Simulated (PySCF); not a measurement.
Compound: C4HF5.
SMILES with atom numbers: `[F:1]/[CH:2]=[C:3](\[F:4])[C:5]([F:6])=[C:7]([F:8])[F:9]` (hydrogens: H10 on C2)

Computed with PBE0-D3(BJ)/def2-SVP geometry optimisation, gas phase (PySCF 2.14.0).

(1) What internal coordinates does the optimisation give?

## Answers

(1) 
| bond | length (Å) |
| --- | --- |
| F1–C2 | 1.321 |
| C2=C3 | 1.340 |
| C3–F4 | 1.327 |
| C3–C5 | 1.452 |
| C5–F6 | 1.335 |
| C5=C7 | 1.341 |
| C7–F8 | 1.303 |
| C7–F9 | 1.304 |
| C2–H10 | 1.090 |

A selection of angles:
| angle | degrees |
| --- | --- |
| F1–C2–C3 | 121.4 |
| C2–C3–F4 | 121.3 |
| C2–C3–C5 | 122.7 |
| F4–C3–C5 | 116.0 |
| C3–C5–F6 | 115.0 |
| C3–C5–C7 | 126.9 |
| F6–C5–C7 | 118.1 |
| C5–C7–F8 | 124.6 |
| C5–C7–F9 | 122.8 |
| F8–C7–F9 | 112.6 |

Dihedral angles: F1–C2–C3–F4 0° (synperiplanar); C2–C3–C5–F6 1° (synperiplanar); C3–C5–C7–F8 0° (synperiplanar).

The 3 C–C bonds span 1.340 Å (C2=C3, drawn double) to 1.452 Å (C3–C5, drawn single), a spread of 0.112 Å. The 9 heavy atoms lie in one plane (0.012 Å rms). The C–F distances run from 1.303 Å (C7–F8, drawn single) to 1.335 Å (C5–F6, drawn single), a spread of 0.032 Å. Of the pairs four or more bonds apart, F4···F8 is among the closest relative to their van der Waals radii: 2.67 Å, 91 % of the sum of Bondi's values.

Whether it is a minimum is left open (no frequencies). The numbers are those of one conformer.

The PBE0-D3(BJ)/def2-SVP geometry optimisation behind this (10 atoms in its input) needed 61 s of wall time on one thread of Arm Neoverse V2, with a peak memory of 0.54 GiB. The host was shared, so the time is rough.
